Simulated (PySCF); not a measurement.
PySCF input (M06-2X/def2-TZVPD):

```python
from pyscf import gto, scf, dft

mol = gto.M(
    atom='''
    C    -1.41252861   -0.46030656    0.06426309
    Br    0.35005062    0.11407245   -0.01592558
    H    -1.88850635   -0.48301087    1.02928333
    H    -1.88809358   -0.74768542   -0.85746665
    ''',
    basis='def2-tzvpd',
    charge=0,
    spin=1,
    verbose=4,
)

mf = dft.UKS(mol, xc='m062x').density_fit(auxbasis='def2-universal-jkfit')
mf.grids.level = 4
mf.conv_tol = 1e-9
mf.max_cycle = 100
mf.max_memory = 1500
mf.kernel()
if not mf.converged:
    mf = mf.newton()
    mf.kernel(mf.make_rdm1())
for _ in range(2):
    mo, _, stable, _ = mf.stability(return_status=True)
    if stable:
        break
    mf.kernel(mf.make_rdm1(mo, mf.mo_occ))
mf.analyze()
```

Output:

```
PySCF version 2.14.0

[INPUT] verbose = 4
[INPUT] num. atoms = 4
[INPUT] num. electrons = 43
[INPUT] charge = 0
[INPUT] spin (= nelec alpha-beta = 2S) = 1
[INPUT] symmetry False subgroup None
[INPUT] Mole.unit = angstrom
[INPUT] Symbol           X                Y                Z      unit          X                Y                Z       unit  Magmom
[INPUT]  1 C     -1.412528610000  -0.460306560000   0.064263090000 AA   -2.669292216013  -0.869853331741   0.121439640018 Bohr   0.0
[INPUT]  2 Br     0.350050620000   0.114072450000  -0.015925580000 AA    0.661499801534   0.215565688858  -0.030094984575 Bohr   0.0
[INPUT]  3 H     -1.888506350000  -0.483010870000   1.029283330000 AA   -3.568759786002  -0.912758259488   1.945063598280 Bohr   0.0
[INPUT]  4 H     -1.888093580000  -0.747685420000  -0.857466650000 AA   -3.567979763750  -1.412920671130  -1.620377129448 Bohr   0.0

nuclear repulsion = 80.6413852398571
number of shells = 42
number of NR pGTOs = 186
number of NR cGTOs = 112
basis = def2-tzvpd
ecp = {}

******** <class 'pyscf.df.df_jk.DFUKS'> ********
method = DFUKS
initial guess = minao
damping factor = 0
level_shift factor = 0
DIIS = <class 'pyscf.scf.diis.CDIIS'>
diis_start_cycle = 1
diis_space = 8
diis_damp = 0
SCF conv_tol = 1e-09
SCF conv_tol_grad = None
SCF max_cycles = 100
direct_scf = False
number electrons alpha = 22  beta = 21
XC library pyscf.dft.libxc version 7.1.2
    S. Lehtola, C. Steigemann, M. J. T. Oliveira, and M. A. L. Marques,  SoftwareX 7, 1–5 (2018)
XC functionals = m062x
    Y. Zhao and D. G. Truhlar,  Theor. Chem. Acc. 120, 215 (2008)
    Y. Zhao and D. G. Truhlar,  Theor. Chem. Acc. 120, 215 (2008)
radial grids:
    Treutler-Ahlrichs [JCP 102, 346 (1995); DOI:10.1063/1.469408] (M4) radial grids

becke partition: Becke, JCP 88, 2547 (1988); DOI:10.1063/1.454033
pruning grids: <function nwchem_prune>
grids dens level: 4
symmetrized grids: False
atomic radii adjust function: <function treutler_atomic_radii_adjust>
small_rho_cutoff = 0
Set gradient conv threshold to 3.16228e-05
tot grids = 90216
******** <class 'pyscf.df.df.DF'> ********
auxbasis = def2-universal-jkfit
init E= -2612.40942945403
  alpha nocc = 22  HOMO = -0.157737090886755  LUMO = -0.0197871396524008
  beta  nocc = 21  HOMO = -0.334902604798064  LUMO = -0.157737090886762

WARN: HOMO -0.157737090886755 >= LUMO -0.157737090886762

[...]
  beta  nocc = 21  HOMO = -0.352385615413866  LUMO = -0.0427194690377064
  HOMO = -0.272407601373  LUMO = -0.0427194690377  gap/eV = 6.25013
Extra cycle  E= -2613.4245252764  delta_E= -1.18e-11  |g|= 1.67e-06  |ddm|= 7.5e-06
converged SCF energy = -2613.4245252764  <S^2> = 0.75717158  2S+1 = 2.0071588
uhf_internal: lowest eigs of H = [0.3070652  0.34252014 0.37241676]
<class 'pyscf.df.df_jk.DFUKS'> wavefunction is stable in the internal stability analysis
**** SCF Summaries ****
Total Energy =                       -2613.424525276398526
Nuclear Repulsion Energy =              80.641385239857073
One-electron Energy =                -3795.015866145411110
Two-electron Energy =                 1100.949955629155738
Two-electron Coulomb Energy =         1198.459008699238666
DFT Exchange-Correlation Energy =      -97.509053070083041
HOMO-LUMO gap [eV] =                     6.250132433193464
**** MO energy ****
                             alpha | beta                alpha | beta
MO #1   energy= -485.386043791571  | -485.385667556102  occ= 1 | 1
MO #2   energy= -63.3704203379618  | -63.3701510991839  occ= 1 | 1
MO #3   energy= -57.1895621846475  | -57.1897272520713  occ= 1 | 1
MO #4   energy= -57.1882191627886  | -57.1872522075188  occ= 1 | 1
MO #5   energy= -57.1873782130095  | -57.1870420879861  occ= 1 | 1
MO #6   energy= -10.6008740586525  | -10.5934724145508  occ= 1 | 1
MO #7   energy= -9.03697044229265  | -9.03644692335007  occ= 1 | 1
MO #8   energy= -6.86010389411026  | -6.86065592249647  occ= 1 | 1
MO #9   energy= -6.85390429789103  | -6.85153810501921  occ= 1 | 1
MO #10  energy= -6.8516769808047   | -6.85147521805237  occ= 1 | 1
MO #11  energy= -2.89435166934442  | -2.89426597045845  occ= 1 | 1
MO #12  energy= -2.89208835068449  | -2.89124042201944  occ= 1 | 1
MO #13  energy= -2.89039652315949  | -2.89061736838033  occ= 1 | 1
MO #14  energy= -2.88383583144206  | -2.88289307841224  occ= 1 | 1
MO #15  energy= -2.88376013722387  | -2.88288132302469  occ= 1 | 1
MO #16  energy= -0.919137611998313 | -0.902113196301816 occ= 1 | 1
MO #17  energy= -0.742637238502947 | -0.708330434061658 occ= 1 | 1
MO #18  energy= -0.542667896416923 | -0.530803788322771 occ= 1 | 1
MO #19  energy= -0.476677100438273 | -0.462830218000938 occ= 1 | 1
MO #20  energy= -0.414501815373097 | -0.376258899194202 occ= 1 | 1
MO #21  energy= -0.354266113792335 | -0.352385615413866 occ= 1 | 1
MO #22  energy= -0.272407601373182 | -0.0427194690377064 occ= 1 | 0
MO #23  energy= 0.0113535842410996 | 0.0115303761250119 occ= 0 | 0
MO #24  energy= 0.0284639426784563 | 0.0242875580582634 occ= 0 | 0
MO #25  energy= 0.0359678242725275 | 0.0346571604303565 occ= 0 | 0
MO #26  energy= 0.0429095240584377 | 0.0414004444817837 occ= 0 | 0
MO #27  energy= 0.0751195192046201 | 0.0807223717310266 occ= 0 | 0
MO #28  energy= 0.0964985421001053 | 0.0977727083776037 occ= 0 | 0
MO #29  energy= 0.108979450949697  | 0.107218824420729  occ= 0 | 0
MO #30  energy= 0.117442723078294  | 0.110027938298714  occ= 0 | 0
MO #31  energy= 0.144868263624829  | 0.136498285075987  occ= 0 | 0
MO #32  energy= 0.167890011676109  | 0.16602966151597   occ= 0 | 0
MO #33  energy= 0.181291059418967  | 0.177432193599383  occ= 0 | 0
MO #34  energy= 0.19470585273424   | 0.187664011648725  occ= 0 | 0
MO #35  energy= 0.217485806712939  | 0.204156041043221  occ= 0 | 0
MO #36  energy= 0.223901348669502  | 0.206655945289435  occ= 0 | 0
MO #37  energy= 0.244755175203867  | 0.225543772534362  occ= 0 | 0
MO #38  energy= 0.245119507000827  | 0.242527814940818  occ= 0 | 0
MO #39  energy= 0.267843091860258  | 0.269466746302612  occ= 0 | 0
MO #40  energy= 0.269466240324285  | 0.276455107478734  occ= 0 | 0
MO #41  energy= 0.31580692678445   | 0.298621296367195  occ= 0 | 0
MO #42  energy= 0.31984273252206   | 0.309971977482103  occ= 0 | 0
MO #43  energy= 0.325718624755518  | 0.320372196209604  occ= 0 | 0
MO #44  energy= 0.361884936146966  | 0.356933198183007  occ= 0 | 0
MO #45  energy= 0.370298491677623  | 0.359212464712742  occ= 0 | 0
MO #46  energy= 0.382783853760629  | 0.371182736068436  occ= 0 | 0
MO #47  energy= 0.388591364542814  | 0.37729476162412   occ= 0 | 0
MO #48  energy= 0.410646541501098  | 0.398328791704534  occ= 0 | 0
MO #49  energy= 0.449563334202946  | 0.439548835567527  occ= 0 | 0
MO #50  energy= 0.471599010501174  | 0.451880783744559  occ= 0 | 0
MO #51  energy= 0.478805912978783  | 0.477549897469159  occ= 0 | 0
MO #52  energy= 0.490769936712777  | 0.48961344403828   occ= 0 | 0
MO #53  energy= 0.505349316758548  | 0.503523089999742  occ= 0 | 0
MO #54  energy= 0.522564579434783  | 0.518038705276627  occ= 0 | 0
MO #55  energy= 0.538806543427249  | 0.524172040119443  occ= 0 | 0
MO #56  energy= 0.598544097401081  | 0.590727413954532  occ= 0 | 0
MO #57  energy= 0.669762536423907  | 0.667408988243101  occ= 0 | 0
MO #58  energy= 0.67578959714884   | 0.669947016462305  occ= 0 | 0
MO #59  energy= 0.725250288584234  | 0.724374543595509  occ= 0 | 0
MO #60  energy= 0.738825951866434  | 0.749137249350841  occ= 0 | 0
MO #61  energy= 0.85099686000834   | 0.862195572032064  occ= 0 | 0
MO #62  energy= 0.90659516643543   | 0.917143297728369  occ= 0 | 0
MO #63  energy= 1.00782644841768   | 1.0148492904136    occ= 0 | 0
MO #64  energy= 1.0252441275938    | 1.03032918315432   occ= 0 | 0
MO #65  energy= 1.03546695667904   | 1.0412761124163    occ= 0 | 0
MO #66  energy= 1.22446485047421   | 1.21868912903951   occ= 0 | 0
MO #67  energy= 1.4641530424581    | 1.49099998308903   occ= 0 | 0
MO #68  energy= 1.49132358223852   | 1.49477778196832   occ= 0 | 0
MO #69  energy= 1.50036254930849   | 1.50475766034364   occ= 0 | 0
MO #70  energy= 1.52501916609529   | 1.52866544358057   occ= 0 | 0
MO #71  energy= 1.53428710209756   | 1.53750889898298   occ= 0 | 0
MO #72  energy= 1.5522367599058    | 1.56828228005781   occ= 0 | 0
MO #73  energy= 1.56600056232075   | 1.57049362013341   occ= 0 | 0
MO #74  energy= 1.56791173358326   | 1.57605123642323   occ= 0 | 0
MO #75  energy= 1.56916344535424   | 1.57810133228153   occ= 0 | 0
MO #76  energy= 1.63105641447871   | 1.63986239090934   occ= 0 | 0
MO #77  energy= 1.69221836356728   | 1.69405082937309   occ= 0 | 0
MO #78  energy= 1.69616057666009   | 1.71315562214472   occ= 0 | 0
MO #79  energy= 1.72471488442883   | 1.73111811118194   occ= 0 | 0
MO #80  energy= 1.75713469489082   | 1.76206768942479   occ= 0 | 0
MO #81  energy= 1.80165259259949   | 1.80266926879183   occ= 0 | 0
MO #82  energy= 1.83283659353423   | 1.84636638065158   occ= 0 | 0
MO #83  energy= 1.85779980178405   | 1.87138820979062   occ= 0 | 0
MO #84  energy= 1.90813948856372   | 1.9348435774055    occ= 0 | 0
MO #85  energy= 1.93346059903124   | 1.94747977818726   occ= 0 | 0
MO #86  energy= 2.03284524994793   | 2.04479159216903   occ= 0 | 0
MO #87  energy= 2.12569193460002   | 2.13847831973168   occ= 0 | 0
MO #88  energy= 2.17140334951629   | 2.1824100043631    occ= 0 | 0
MO #89  energy= 2.42034023515545   | 2.42868382738688   occ= 0 | 0
MO #90  energy= 2.4875278920542    | 2.50377567427547   occ= 0 | 0
MO #91  energy= 2.53669669818991   | 2.55216046134912   occ= 0 | 0
MO #92  energy= 2.67494417558625   | 2.692680508302     occ= 0 | 0
MO #93  energy= 2.69586943814511   | 2.73495670959759   occ= 0 | 0
MO #94  energy= 2.93061159541006   | 2.98760001011525   occ= 0 | 0
MO #95  energy= 3.04156497450231   | 3.09237752378157   occ= 0 | 0
MO #96  energy= 3.10592051675523   | 3.17891074490203   occ= 0 | 0
MO #97  energy= 3.12998889281069   | 3.18914447758445   occ= 0 | 0
MO #98  energy= 3.20989619227997   | 3.27344177720643   occ= 0 | 0
MO #99  energy= 3.24262554922234   | 3.28186665723603   occ= 0 | 0
MO #100 energy= 3.24388107626862   | 3.29222949787907   occ= 0 | 0
MO #101 energy= 3.43288942232098   | 3.48439458157598   occ= 0 | 0
MO #102 energy= 3.52617789006188   | 3.56220901327742   occ= 0 | 0
MO #103 energy= 3.65428072607111   | 3.68814647377315   occ= 0 | 0
MO #104 energy= 4.13317313254557   | 4.18483580468998   occ= 0 | 0
[...]
```

It need not be the lowest isomer of its formula.
